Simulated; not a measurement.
The gradient vanishes at this geometry of C5H11Si, reached from a start meant as C5H11Si.

```xyz
17

C     -0.3700    -0.5405     1.7042
Si    -0.7574    -1.4951    -0.7603
C     -0.1285    -0.0174     0.3434
C     -0.9723     1.2203     0.0039
C      1.3314     0.1055     0.0122
C      1.9131     1.0734    -0.7075
H     -1.3616    -0.4696     2.1509
H      0.3907    -1.1224     2.2244
H      0.0701    -2.7086    -0.4864
H     -0.6608    -1.1509    -2.2191
H     -2.1882    -1.7792    -0.4250
H     -2.0275     1.0570     0.2652
H     -0.6115     2.0897     0.5762
H     -0.9248     1.4715    -1.0655
H      1.9586    -0.7013     0.4097
H      2.9863     1.0570    -0.9002
H      1.3524     1.9107    -1.1263
```
Charge 0, spin multiplicity 2.

**Question.** Minimum or saddle, according to PBE/def2-TZVP, unrestricted?

**Answer.** Minimum. Vibrational wavenumbers (cm⁻¹): 95, 182, 189, 205, 240, 271, 282, 296, 363, 467, 512, 548, 601, 606, 699, 771, 878, 884, 900, 902, 909, 945, 990, 1018, 1039, 1187, 1213, 1292, 1346, 1396, 1410, 1438, 1449, 1634, 2121, 2157, 2176, 2960, 3029, 3044, 3054, 3081, 3082, 3161, 3185. Another start of this set ends 27.0 kcal/mol lower at this level (the intended structure, SMILES [CH2][Si](C)(C)C=C; C1). At this point <S²> = 0.75.
